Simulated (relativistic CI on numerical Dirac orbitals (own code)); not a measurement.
## What each ingredient does to the levels of U65+

Base calculation: Dirac-Coulomb-Breit CI, orbitals from a KLI potential per configuration, a model potential for QED, unscaled Slater integrals.

CI space (outside the closed core [Ne]): 3s2.3p6.3d9, 3s2.3p5.3d10, 3s.3p6.3d10, 3s2.3p6.3d8.4s, 3s2.3p6.3d8.4p, 3s2.3p4.3d10.4s, 3s2.3p6.3d8.4d, 3s2.3p5.3d9.4s, 3s2.3p4.3d10.4p, 3s2.3p6.3d8.4f, 3s2.3p4.3d10.4d, 3s2.3p5.3d9.4p, 3s.3p5.3d10.4s, 3s2.3p6.3d7.4s2, 3s2.3p5.3d9.4d, 3s.3p5.3d10.4p, 3s2.3p6.3d7.4s.4p, 3s.3p6.3d9.4s, 3s2.3p5.3d9.4f, 3s2.3p6.3d8.5s, 3s.3p5.3d10.4d, 3s2.3p6.3d7.4s.4d, 3s2.3p6.3d7.4p2, 3p6.3d10.4s, 3s2.3p6.3d8.5p, 3s2.3p5.3d8.4s2, 3s.3p6.3d9.4p, 3s2.3p6.3d7.4p.4d, 3s2.3p6.3d8.5d, 3p6.3d10.4p, 3s2.3p5.3d8.4s.4p, 3s2.3p6.3d8.5f, 3s2.3p6.3d8.5g, 3s2.3p6.3d7.4d2, 3s.3p6.3d9.4d, 3p6.3d10.4d. Levels of other configurations are missing.

Variants: (1) Breit term removed; (2) one mean potential for all configurations. Shifts of the energy above 3s2.3p6.3d9 2D_5/2, in eV, for the lowest level and the first level of each name with at least 55 % of one term (blank where a level changes its place among those of its configuration and J or its character, or is not in the variant):

```csv
Level,Base,Δ(1),Δ(2)
3s2.3p6.3d9 2D_5/2,0.00,0.00,0.00
3s2.3p6.3d9 2D_3/2,189.70,+3.24,+0.01
3s2.3p5.3d10 2P°_3/2,707.24,+5.37,-0.31
3s2.3p5.3d10 2P°_1/2,1638.37,+14.62,-0.32
3s.3p6.3d10 2S_1/2,1982.20,+6.17,-0.17
3s2.3p6.3d8.4s 4F_9/2,2747.83,+2.70,-0.45
3s2.3p6.3d8.4s 2F_7/2,2752.04,+2.45,-0.44
3s2.3p6.3d8.4p 2P°_1/2,2931.43,-3.76,-0.58
3s2.3p6.3d8.4s 4F_7/2,2936.91,+5.48,-0.25
3s2.3p6.3d8.4s 4F_5/2,2938.13,+5.21,-0.25
3s2.3p6.3d8.4s 2G_9/2,2955.82,+7.02,-0.27
3s2.3p6.3d8.4s 2G_7/2,2956.95,+6.68,-0.26
3s2.3p6.3d8.4s 2P_1/2,2960.19,+3.42,-0.27
3s2.3p6.3d8.4p 2H°_9/2,3097.58,+4.21,-0.28
3s2.3p6.3d8.4s 4F_3/2,3133.83,+8.37,-0.07
3s2.3p6.3d8.4p 4G°_11/2,3224.60,+3.18,-0.41
3s2.3p6.3d8.4p 4F°_9/2,3228.86,+2.83,-0.39
3s2.3p6.3d8.4p 4G°_9/2,3413.20,+6.02,-0.19
3s2.3p6.3d8.4p 4F°_7/2,3415.83,+5.63,-0.15
3s2.3p5.3d9.4s 4F°_9/2,3427.39,+7.71,-0.83
3s2.3p6.3d8.4p 2H°_11/2,3430.57,+7.59,-0.15
```

At this charge energies of transitions that change n are usually good to better than 1 %, and those within a shell (Δn = 0) to a few per cent.

Ionisation energy from one configuration of each of the two ions, the ground ones as tabulated or assumed: base 7554.83 eV; Breit term removed 7562.47 eV. The NIST ASD value (theoretical) is 7550 ± 30 eV.

LS names give the leading component of a level, which can be under half, so a name can repeat, a term be missing and a line seem to break the LS rules.

Run times: 3 timed runs behind this took 3 to 4.5 s of wall time each, on one thread (processor not recorded).
